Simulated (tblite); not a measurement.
A geometry optimisation, step by step.

Species: C3H11PSSi.
SMILES with atom numbers: `[CH3:1][S:2][CH2:3][P:4]([CH3:5])[SiH3:6]` (hydrogens: H7, H8, H9 on C1; H10, H11 on C3; H12, H13, H14 on C5; H15, H16, H17 on Si6)

Computed with GFN2-xTB (tblite), gas phase: L-BFGS steps from a force-field or distance-geometry start until the largest atomic force falls under 0.01 eV/Å. 9 of its 120 geometries are shown.

Step 0: E = -529.4148 eV, largest atomic force 2.241 eV/Å
```
atom  x, y, z in Å  |  force x, y, z in eV/Å
C1      3.176   -0.239    0.173    0.051  -0.693   0.465
S2      1.818    0.874   -0.322    0.580   0.749   0.163
C3      0.526   -0.167   -1.060    0.670  -0.676  -1.576
P4     -0.925   -0.052   -0.012   -0.206  -0.547   2.163
C5     -2.071   -1.465    0.096   -1.401  -0.684  -0.393
Si6    -1.656    1.860    0.626   -0.223   0.941   0.398
H7      4.089    0.349    0.411   -0.904  -0.262  -0.205
H8      3.372   -0.898   -0.674    0.128   0.056   0.120
H9      2.876   -0.857    1.055    0.214   0.580  -0.631
H10     0.360    0.242   -2.089    0.219  -0.346   0.487
H11     0.901   -1.214   -1.120   -0.287   0.594  -0.033
H12    -2.607   -1.387    1.073    0.678  -0.007  -0.582
H13    -1.542   -2.433    0.038   -0.193   0.512   0.044
H14    -2.893   -1.445   -0.668    0.729  -0.090   0.293
H15    -2.013    2.678   -0.531   -0.092   0.235  -0.003
H16    -0.617    2.519    1.457   -0.143  -0.190  -0.351
H17    -2.800    1.649    1.539    0.180  -0.172  -0.357
```

Step 15: E = -530.7505 eV, largest atomic force 0.433 eV/Å
```
atom  x, y, z in Å  |  force x, y, z in eV/Å
C1      3.090   -0.258    0.106    0.175  -0.086   0.094
S2      1.879    0.933   -0.527    0.051  -0.003  -0.097
C3      0.497   -0.184   -0.897   -0.352  -0.229   0.107
P4     -0.613   -0.266    0.628    0.046  -0.033  -0.119
C5     -1.990   -1.421    0.101    0.252   0.238   0.086
Si6    -1.589    1.770    0.591    0.019   0.001   0.101
H7      3.959    0.330    0.399   -0.066  -0.049  -0.009
H8      3.377   -0.958   -0.680   -0.102   0.101   0.074
H9      2.703   -0.793    0.975   -0.082   0.125  -0.143
H10    -0.042    0.215   -1.762    0.103  -0.059   0.064
H11     0.922   -1.168   -1.142   -0.201   0.221   0.065
H12    -2.686   -1.461    0.951    0.156   0.020  -0.394
H13    -1.575   -2.426   -0.060   -0.173   0.344  -0.055
H14    -2.488   -1.038   -0.796    0.034  -0.270   0.172
H15    -2.018    2.581   -0.560    0.147  -0.308  -0.191
H16    -0.616    2.582    1.308    0.055   0.055   0.100
H17    -2.817    1.574    1.355   -0.061  -0.069   0.143
```

Step 30: E = -530.9355 eV, largest atomic force 0.087 eV/Å
```
atom  x, y, z in Å  |  force x, y, z in eV/Å
C1      3.040   -0.243    0.079    0.001  -0.002   0.014
S2      1.877    0.918   -0.687    0.040   0.055  -0.008
C3      0.438   -0.173   -0.824   -0.023  -0.052   0.021
P4     -0.537   -0.292    0.764    0.079   0.021  -0.031
C5     -1.905   -1.328    0.072    0.026  -0.037   0.043
Si6    -1.537    1.712    0.694   -0.019   0.050  -0.013
H7      3.901    0.332    0.406   -0.025  -0.012  -0.005
H8      3.342   -0.983   -0.658   -0.007  -0.001   0.041
H9      2.554   -0.716    0.929   -0.002   0.018   0.007
H10    -0.179    0.221   -1.633    0.003  -0.027  -0.017
H11     0.799   -1.169   -1.090   -0.002   0.010  -0.079
H12    -2.692   -1.406    0.818   -0.041   0.017   0.014
H13    -1.517   -2.326   -0.122   -0.027  -0.042  -0.052
H14    -2.307   -0.902   -0.846   -0.007  -0.023  -0.012
H15    -1.834    2.156   -0.675    0.012  -0.025   0.020
H16    -0.648    2.662    1.349    0.009   0.028   0.021
H17    -2.800    1.550    1.415   -0.018   0.022   0.036
```

Step 45: E = -530.9466 eV, largest atomic force 0.094 eV/Å
```
atom  x, y, z in Å  |  force x, y, z in eV/Å
C1      3.009   -0.223    0.112    0.019  -0.040   0.039
S2      1.885    0.915   -0.739   -0.047  -0.004  -0.033
C3      0.438   -0.178   -0.885    0.023   0.009  -0.064
P4     -0.502   -0.314    0.723    0.082   0.013  -0.044
C5     -1.895   -1.338    0.067   -0.072  -0.045   0.012
Si6    -1.506    1.697    0.716    0.014   0.006   0.010
H7      3.882    0.336    0.432   -0.035   0.077  -0.037
H8      3.310   -1.006   -0.580   -0.024  -0.040   0.035
H9      2.499   -0.637    0.978   -0.034  -0.027  -0.013
H10    -0.191    0.235   -1.679    0.048   0.005   0.064
H11     0.790   -1.167   -1.196   -0.011   0.064   0.047
H12    -2.664   -1.379    0.835   -0.045  -0.009  -0.004
H13    -1.541   -2.353   -0.115    0.013   0.013  -0.021
H14    -2.317   -0.929   -0.852    0.051   0.001   0.045
H15    -1.821    2.120   -0.650   -0.018   0.036  -0.055
H16    -0.627    2.667    1.359    0.042  -0.022  -0.004
H17    -2.756    1.565    1.464   -0.006  -0.039   0.022
```

Step 60: E = -530.9624 eV, largest atomic force 0.042 eV/Å
```
atom  x, y, z in Å  |  force x, y, z in eV/Å
C1      2.935   -0.190    0.172   -0.016  -0.001   0.000
S2      1.895    0.890   -0.848    0.015  -0.038  -0.008
C3      0.430   -0.176   -0.980    0.018  -0.004  -0.001
P4     -0.445   -0.340    0.661   -0.024   0.014   0.015
C5     -1.877   -1.353    0.068    0.004  -0.002  -0.012
Si6    -1.440    1.672    0.722    0.016  -0.021   0.013
H7      3.810    0.384    0.459   -0.022   0.005  -0.005
H8      3.233   -1.062   -0.406   -0.026   0.030   0.010
H9      2.367   -0.485    1.052    0.019   0.001  -0.010
H10    -0.211    0.278   -1.738   -0.012  -0.009   0.019
H11     0.752   -1.160   -1.328    0.018  -0.008   0.007
H12    -2.637   -1.363    0.848    0.014   0.009  -0.008
H13    -1.550   -2.377   -0.106    0.013  -0.001  -0.022
H14    -2.298   -0.944   -0.849   -0.018  -0.017  -0.010
H15    -1.828    2.134   -0.616   -0.012   0.008   0.008
H16    -0.504    2.606    1.335    0.013   0.016   0.003
H17    -2.639    1.499    1.544    0.001   0.018   0.002
```

Step 74: E = -530.9663 eV, largest atomic force 0.022 eV/Å
```
atom  x, y, z in Å  |  force x, y, z in eV/Å
C1      2.900   -0.168    0.190    0.004   0.013   0.004
S2      1.887    0.868   -0.897    0.007   0.003  -0.017
C3      0.424   -0.199   -0.997    0.002   0.004   0.007
P4     -0.445   -0.347    0.647   -0.009  -0.020   0.004
C5     -1.868   -1.364    0.040   -0.006   0.001   0.003
Si6    -1.407    1.679    0.739   -0.008   0.006  -0.007
H7      3.776    0.412    0.460    0.013   0.008   0.005
H8      3.195   -1.071   -0.337   -0.005   0.004  -0.010
H9      2.317   -0.412    1.075    0.008  -0.004   0.016
H10    -0.230    0.239   -1.753    0.005   0.001  -0.007
H11     0.745   -1.189   -1.331    0.003  -0.002   0.000
H12    -2.624   -1.396    0.821   -0.011  -0.003   0.001
H13    -1.521   -2.379   -0.149   -0.010   0.003  -0.007
H14    -2.299   -0.953   -0.872   -0.003   0.007   0.007
H15    -1.844    2.165   -0.575    0.003  -0.010   0.000
H16    -0.436    2.600    1.320    0.007  -0.013  -0.007
H17    -2.576    1.527    1.607    0.002   0.003   0.008
```

Step 89: E = -530.9703 eV, largest atomic force 0.057 eV/Å
```
atom  x, y, z in Å  |  force x, y, z in eV/Å
C1      2.877   -0.096    0.234   -0.001   0.018  -0.004
S2      1.862    0.846   -0.932   -0.018   0.032  -0.026
C3      0.417   -0.248   -1.010    0.011   0.011  -0.004
P4     -0.458   -0.413    0.631    0.003   0.010  -0.006
C5     -1.907   -1.369   -0.006   -0.015   0.000   0.000
Si6    -1.351    1.644    0.756    0.036  -0.021  -0.015
H7      3.762    0.497    0.438   -0.010  -0.007   0.006
H8      3.154   -1.045   -0.216    0.014  -0.025  -0.005
H9      2.303   -0.255    1.143    0.011  -0.010   0.033
H10    -0.244    0.182   -1.764    0.006  -0.027   0.000
H11     0.752   -1.235   -1.345   -0.006   0.020   0.012
H12    -2.645   -1.439    0.790   -0.012  -0.017  -0.004
H13    -1.579   -2.374   -0.271   -0.023  -0.003   0.005
H14    -2.354   -0.892   -0.878   -0.005  -0.001  -0.004
H15    -1.867    2.114   -0.535   -0.003  -0.004   0.002
H16    -0.284    2.514    1.231    0.020   0.053   0.007
H17    -2.445    1.582    1.724   -0.009  -0.030   0.004
```

Step 104: E = -530.9730 eV, largest atomic force 0.021 eV/Å
```
atom  x, y, z in Å  |  force x, y, z in eV/Å
C1      2.868   -0.063    0.251   -0.009  -0.006  -0.002
S2      1.840    0.850   -0.930    0.003   0.000   0.000
C3      0.419   -0.275   -1.013    0.006   0.007  -0.010
P4     -0.464   -0.448    0.622   -0.008  -0.003   0.000
C5     -1.939   -1.363   -0.025    0.002   0.001  -0.008
Si6    -1.310    1.628    0.763    0.003   0.001  -0.011
H7      3.756    0.535    0.427   -0.011  -0.005   0.003
H8      3.140   -1.025   -0.176    0.001   0.012   0.000
H9      2.309   -0.199    1.174    0.006   0.003  -0.005
H10    -0.245    0.137   -1.775    0.002  -0.012  -0.001
H11     0.777   -1.254   -1.343   -0.001  -0.004   0.009
H12    -2.670   -1.451    0.776    0.010   0.015   0.000
H13    -1.627   -2.365   -0.320   -0.010   0.001  -0.003
H14    -2.390   -0.859   -0.880    0.016   0.001   0.014
H15    -1.867    2.086   -0.516   -0.005  -0.002   0.009
H16    -0.234    2.516    1.188   -0.003  -0.009   0.006
H17    -2.371    1.562    1.768   -0.003   0.000   0.001
```

Step 119: E = -530.9738 eV, largest atomic force 0.009 eV/Å
```
atom  x, y, z in Å  |  force x, y, z in eV/Å
C1      2.852   -0.038    0.259    0.003  -0.001   0.004
S2      1.831    0.846   -0.948    0.006  -0.005  -0.001
C3      0.426   -0.299   -1.023    0.002   0.003   0.003
P4     -0.459   -0.467    0.612   -0.002  -0.001  -0.001
C5     -1.948   -1.353   -0.038   -0.002   0.000   0.000
Si6    -1.288    1.613    0.770   -0.001  -0.001   0.003
H7      3.739    0.562    0.429   -0.001   0.007  -0.004
H8      3.127   -1.009   -0.146    0.008   0.000  -0.005
H9      2.289   -0.155    1.181   -0.003   0.002   0.003
H10    -0.242    0.092   -1.793   -0.002  -0.005   0.002
H11     0.801   -1.277   -1.338   -0.007   0.002  -0.001
H12    -2.677   -1.431    0.767   -0.001  -0.001   0.001
H13    -1.659   -2.358   -0.343   -0.006  -0.001   0.001
H14    -2.394   -0.831   -0.883    0.002  -0.003  -0.007
H15    -1.877    2.075   -0.492    0.005   0.005  -0.002
H16    -0.200    2.495    1.177   -0.003  -0.001   0.002
H17    -2.328    1.547    1.798    0.004   0.000  -0.001
```

**Question.** Summarise the path.

**Answer.** The energy falls by 35.95 kcal/mol from step 0 to step 119; nine tenths of that is first reached at step 18. It falls at every step. The largest force goes from 2.241 to 0.009 eV/Å. Among the bonds P4–Si6 changes most, from 2.145 to 2.245 Å; the atoms move by 0.563 Å rms after alignment.

**Question.** Follow the three bonds and two angles with the largest change from start to end.

**Answer.** 
```csv
step,E above end (kcal/mol),largest force (eV/Å),P4–Si6 (Å),C3–P4 (Å),C5–H14 (Å),C3–P4–C5 (°),C3–P4–Si6 (°)
0,35.95,2.241,2.145,1.793,1.122,119.6,120.4
5,19.62,0.900,2.267,1.941,1.086,112.7,112.0
10,10.46,0.741,2.233,1.850,1.082,107.0,105.1
16,4.58,0.426,2.261,1.874,1.096,103.0,102.0
21,2.16,0.294,2.258,1.873,1.082,96.8,99.4
26,1.04,0.119,2.243,1.859,1.091,96.4,99.1
31,0.86,0.103,2.242,1.867,1.089,95.9,98.7
36,0.78,0.053,2.250,1.868,1.089,96.2,99.1
41,0.72,0.066,2.252,1.866,1.089,96.4,98.9
47,0.50,0.209,2.241,1.874,1.091,97.1,99.1
52,0.31,0.086,2.249,1.865,1.089,97.6,98.6
57,0.28,0.054,2.242,1.868,1.089,97.6,98.7
62,0.25,0.061,2.247,1.867,1.088,97.3,98.9
67,0.19,0.046,2.243,1.866,1.089,96.6,99.4
72,0.18,0.022,2.246,1.866,1.089,96.5,99.4
78,0.15,0.035,2.245,1.866,1.090,96.6,99.4
83,0.13,0.056,2.245,1.869,1.089,96.6,99.2
88,0.09,0.053,2.246,1.866,1.090,96.4,99.0
93,0.05,0.038,2.245,1.867,1.089,96.5,98.6
98,0.03,0.021,2.246,1.866,1.089,96.5,98.4
103,0.02,0.018,2.245,1.866,1.090,96.7,98.5
109,0.01,0.017,2.245,1.867,1.089,96.7,98.5
114,0.00,0.012,2.246,1.866,1.089,96.8,98.6
119,0.00,0.009,2.245,1.867,1.089,96.8,98.8
```

What follows is the cost of the whole relaxation. On one thread of an Arm Neoverse V2, shared host, this took 0.72 s of wall time.
